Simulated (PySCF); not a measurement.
## `InChI=1S/C4H5BF2/c1-2-3-4-5(6)7/h2-4H,1H2/b4-3+`

Geometry:
```tsv
atom	x (Å)	y (Å)	z (Å)
C1	-2.280	-0.623	0.358
C2	-1.318	0.075	-0.263
C3	0.096	-0.103	0.004
C4	1.095	0.571	-0.608
B5	2.572	0.296	-0.269
F6	3.563	0.932	-0.872
F7	2.920	-0.599	0.644
H8	-3.338	-0.469	0.132
H9	-2.034	-1.375	1.114
H10	-1.589	0.823	-1.017
H11	0.354	-0.850	0.766
H12	0.838	1.318	-1.367
```

Theory: quadratic response wB97X-D/def2-SVPD first hyperpolarisability, Taylor convention, gas phase (PySCF). Geometry: PBE0-D3(BJ)/def2-SVP.

(1) Give β for the processes computed.

(2) Which lowest excitations, dipole and polarisabilities go with it?

## Answers

(1) In au, Taylor convention; the vector part is βᵢ = ⅓ Σⱼ (βᵢⱼⱼ + βⱼᵢⱼ + βⱼⱼᵢ); β∥ is 3/5 of the vector part along the dipole, the dipole points from − to +:
```tsv
process	λ (nm)	β vector norm	β∥	β HRS	depolarisation ratio
static β(0;0,0)	∞	262.6	157.5	124.9	3.48
second harmonic β(−2ω;ω,ω)	1907	295.8	177.3	138.8	3.59
Pockels β(−ω;ω,0)	1907	273.1	163.8	–	–
second harmonic β(−2ω;ω,ω)	1064	390.2	233.8	178.3	3.82
Pockels β(−ω;ω,0)	1064	298.4	178.8	–	–
```

(2) S1 5.34 eV (f = 0.761); S2 6.48 eV (f = 0.002); S3 7.28 eV (f = 0.011); dipole 2.83 D; isotropic α 70.5 au static, 70.9 au at 1907 nm, 71.8 au at 1064 nm, 72.1 au at 953.5 nm, 76.4 au at 532 nm.

The PySCF run behind this (12 atoms in its input) took 40 s of wall time on one thread of Arm Neoverse N1, with a peak memory of 0.66 GiB. The host was shared with other jobs, which can slow a run.
